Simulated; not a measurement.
The gradient vanishes at this geometry of W(O)2(OH) (point group C1).

```xyz
5

W      0.3879    -0.0715     0.4950
O      1.7511    -0.6869    -0.3620
O     -0.1497    -1.1931     1.6900
O     -0.9707     0.8716    -0.4380
H     -1.0187     1.0800    -1.3849
```
Charge 0, spin multiplicity 2.

**Question.** Is this stationary point a minimum or a saddle point for PBE/def2-TZVP with def2 ECPs, unrestricted as run? Give the evidence from the Hessian.

**Answer.** Minimum. Vibrational wavenumbers (cm⁻¹): 132, 207, 296, 364, 575, 708, 954, 994, 3750. At this point <S²> = 0.76. Spin–orbit coupling is left out, which matters for heavy atoms. The multiplicity was held at 2; other spin states were not compared, and one may lie lower.
